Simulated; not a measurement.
C+, 5 electrons, occupied as [He] 2s2 2p(up 1, down 0). All-electron calculation, non-relativistic Kohn-Sham, LDA (Slater exchange, Perdew-Wang correlation), spin-polarised, spherical densities, point nucleus. Program: a radial shooting solver on a logarithmic mesh with Libxc functionals.

Normalised radial functions P(r) = r R(r), r in bohr:

| r | 2p up |
|---|---|
| 0.01908 | 0.0026 |
| 0.02349 | 0.0038 |
| 0.02892 | 0.0057 |
| 0.03561 | 0.0085 |
| 0.04384 | 0.0126 |
| 0.05398 | 0.0186 |
| 0.06646 | 0.0272 |
| 0.08183 | 0.0394 |
| 0.09995 | 0.0560 |
| 0.1231 | 0.0796 |
| 0.1515 | 0.1118 |
| 0.1865 | 0.1547 |
| 0.2297 | 0.2102 |
| 0.2828 | 0.2796 |
| 0.3482 | 0.3629 |
| 0.4286 | 0.4576 |
| 0.5236 | 0.5543 |
| 0.6446 | 0.6516 |
| 0.7936 | 0.7325 |
| 0.9771 | 0.7808 |
| 1.203 | 0.7816 |
| 1.481 | 0.7266 |
| 1.824 | 0.6194 |
| 2.245 | 0.4763 |
| 2.743 | 0.3293 |
| 3.377 | 0.1937 |
| 4.157 | 0.0951 |
| 5.119 | 0.0376 |

2p up: eigenvalue -17.822 eV, 0 radial nodes, <r> = 1.48 bohr, 90 % of the charge inside 2.47 bohr.

Cost: the run behind this took 0.08 s of wall time on one thread (processor not recorded).
